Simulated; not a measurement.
U LIX, 34 electrons, occupied as [Ar] 3d10 4s2 4p4 (the NIST ground configuration). Method: scalar-relativistic Kohn-Sham, PBE, spin-polarised, spherical densities, finite nucleus; open shells are filled with parallel spins first (spin-orbit coupling, left out, can overturn this in heavy ions); Fermi nuclear charge, rms radius 5.8571 fm; computed with a radial shooting solver on a logarithmic mesh with Libxc functionals.

Unscreened Slater integrals over Kohn-Sham orbitals (hartree). They are taken over the spin-up orbitals. Empty in this configuration: 4d.

integral,value
"F0(4p,4p)",2.9680
"F2(4p,4p)",1.5349
"F0(4p,4s)",3.0273
"G1(4p,4s)",2.0234
"F0(4p,3d)",3.7478
"F2(4p,3d)",1.1085
"G1(4p,3d)",0.35785
"G3(4p,3d)",0.36525
"F0(4p,4d)",2.9837
"F2(4p,4d)",1.5167
"G1(4p,4d)",1.8671
"G3(4p,4d)",1.2034
"F0(4s,4s)",3.0938
"F0(4s,3d)",3.8583
"G2(4s,3d)",0.38299
"F0(4s,4d)",3.0465
"G2(4s,4d)",1.5093
"F0(3d,3d)",6.7117
"F2(3d,3d)",3.4447
"F4(3d,3d)",2.2223
"F0(3d,4d)",3.8312
"F2(3d,4d)",1.1837
"F4(3d,4d)",0.60467
"G0(3d,4d)",0.37178
"G2(3d,4d)",0.48419
"G4(3d,4d)",0.38481
"F0(4d,4d)",3.0107
"F2(4d,4d)",1.5265
"F4(4d,4d)",1.0430

Derived for the open shells (J is the average intra-shell exchange parameter used in DFT+U). 4p: J = F2/5 = 0.3070 hartree.

Cost: the run behind this took 3.7 s (wall time) on one thread (processor not recorded).
